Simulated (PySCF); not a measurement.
## Ra(76+) (radium, charge +76) across methods

[Ne] 3s2, closed-shell 1S. Calculation: PySCF 2.14, in an uncontracted even-tempered set (16 s from 27 bohr⁻², ratio 2.5; 10 p from 35 bohr⁻², ratio 2.5; 4 d from 120 bohr⁻², ratio 2.7; 4 f from 190 bohr⁻², ratio 2.7); the non-relativistic Hamiltonian (point nucleus). The B2PLYP total includes its PT2 part (frozen core); its orbital energies are those of the SCF part.

```json
{"method": "PBE", "E (hartree)": "-15438.65", "mean ε 2s (eV)": "-22406.5", "mean ε 2p (eV)": "-21969.8", "mean ε 3s (eV)": "-9500.9", "Σ⟨r²⟩ (bohr²)": "0.1016", "⟨S²⟩": "0.000"}
{"method": "UHF", "E (hartree)": "-15439.06883", "mean ε 2s (eV)": "-22646.9", "mean ε 2p (eV)": "-22165.8", "mean ε 3s (eV)": "-9552.6", "Σ⟨r²⟩ (bohr²)": "0.1017", "⟨S²⟩": "0.000"}
{"method": "r2SCAN", "E (hartree)": "-15439.30", "mean ε 2s (eV)": "-22438.9", "mean ε 2p (eV)": "-21994.0", "mean ε 3s (eV)": "-9501.4", "Σ⟨r²⟩ (bohr²)": "0.1017", "⟨S²⟩": "0.000"}
{"method": "M06-2X", "E (hartree)": "-15439.62", "mean ε 2s (eV)": "-22512.8", "mean ε 2p (eV)": "-22070.7", "mean ε 3s (eV)": "-9526.6", "Σ⟨r²⟩ (bohr²)": "0.1017", "⟨S²⟩": "0.000"}
{"method": "B2PLYP", "E (hartree)": "-15439.66", "mean ε 2s (eV)": "-22534.6", "mean ε 2p (eV)": "-22074.8", "mean ε 3s (eV)": "-9529.2", "Σ⟨r²⟩ (bohr²)": "0.1017", "⟨S²⟩": "0.000"}
{"method": "LDA", "E (hartree)": "-15428.90", "mean ε 2s (eV)": "-22394.6", "mean ε 2p (eV)": "-21962.8", "mean ε 3s (eV)": "-9498.6", "Σ⟨r²⟩ (bohr²)": "0.1017", "⟨S²⟩": "0.000"}
{"method": "PBE0", "E (hartree)": "-15438.88", "mean ε 2s (eV)": "-22467.1", "mean ε 2p (eV)": "-22019.3", "mean ε 3s (eV)": "-9514.2", "Σ⟨r²⟩ (bohr²)": "0.1017", "⟨S²⟩": "0.000"}
```

A non-relativistic calculation at this Z misses sizeable relativistic shifts. Spin-orbit coupling, which splits the p, d and f shells strongly at this Z, is absent.
